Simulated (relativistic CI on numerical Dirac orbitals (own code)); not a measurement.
One change at a time: Mt⁴⁰⁺

Base calculation: Dirac-Coulomb-Breit CI, KLI orbitals optimised for each configuration, model QED, unscaled Slater integrals.

Configurations in the expansion (outside the closed core [Kr] 4d10 4f14): 5s2 5p6 5d, 5s2 5p6 5f, 5s2 5p5 5d2, 5s2 5p6 5g, 5s2 5p5 5d 5f, 5s2 5p6 6s, 5s 5p6 5d2, 5s2 5p5 5d 5g, 5s2 5p6 6p, 5s 5p6 5d 5f, 5s2 5p6 6d, 5s2 5p5 5d 6s, 5p6 5d3, 5p5 5d4, 5p5 5d3 5f. Double excitations out of closed p, d and f shells are left out; levels of such configurations are missing from the list, as are those of other unlisted configurations, and high levels can miss mixing partners. These lack a partner that the ground configuration has and come out too high: 5s2 5p5 5d 5g, 5s2 5p5 5d 6s.

Variants: (1) valence Slater integrals scaled by 0.9; (2) only the first 3 configurations. Shifts of the energy above 5s2 5p6 5d 2D_3/2, in eV, for the lowest level and the first level of each name with at least 55 % of one term (blank where a level changes its place among those of its configuration and J or its character, or is not in the variant):

```
                Level     Base    Δ(1)    Δ(2)
    5s2 5p6 5d 2D_3/2    0.000   0.000   0.000
    5s2 5p6 5d 2D_5/2   35.350  +0.006  +0.037
  5s2 5p5 5d2 4D°_1/2  154.829  +0.585  -1.311
  5s2 5p5 5d2 4G°_9/2  189.011  +0.553  -0.936
 5s2 5p5 5d2 2H°_11/2  192.718  +0.208  -0.826
  5s2 5p5 5d2 2G°_9/2  199.514  -0.494  -1.113
  5s2 5p5 5d2 2F°_5/2  206.593  -0.458  -1.140
  5s2 5p5 5d2 2P°_1/2  216.327  -2.223  -1.092
 5s2 5p5 5d2 4G°_11/2  224.171  +0.541  -0.850
   5s2 5p6 5f 2F°_5/2  244.310  -1.518  -0.543
   5s2 5p6 5f 2F°_7/2  254.717  -1.214  -0.543
    5s2 5p6 6s 2S_1/2  313.139  -0.233        
   5s2 5p6 6p 2P°_1/2  365.014  -0.061        
 5s2 5p5 5d 5f 4G_5/2  380.470  +1.517        
 5s2 5p5 5d 5f 4D_1/2  390.179  +0.574        
5s2 5p5 5d 5f 4I_13/2  401.480  +0.617
```

At this charge energies of transitions that change n are usually good to better than 1 %, and those within a shell (Δn = 0) to a few per cent.

Ionisation energy from the two ground configurations alone: base 1438.7 eV. The NIST ASD value (theoretical) is 1439 eV.

LS names give the leading component of a level, which can be under half, so a name can repeat, a term be missing and a line seem to break the LS rules.

Cost: 3 timed runs behind this took 0.17 to 1.5 s of wall time each, on one thread of Intel Xeon 6975P-C (Granite Rapids). The hosts were shared with other jobs, which can slow a run.
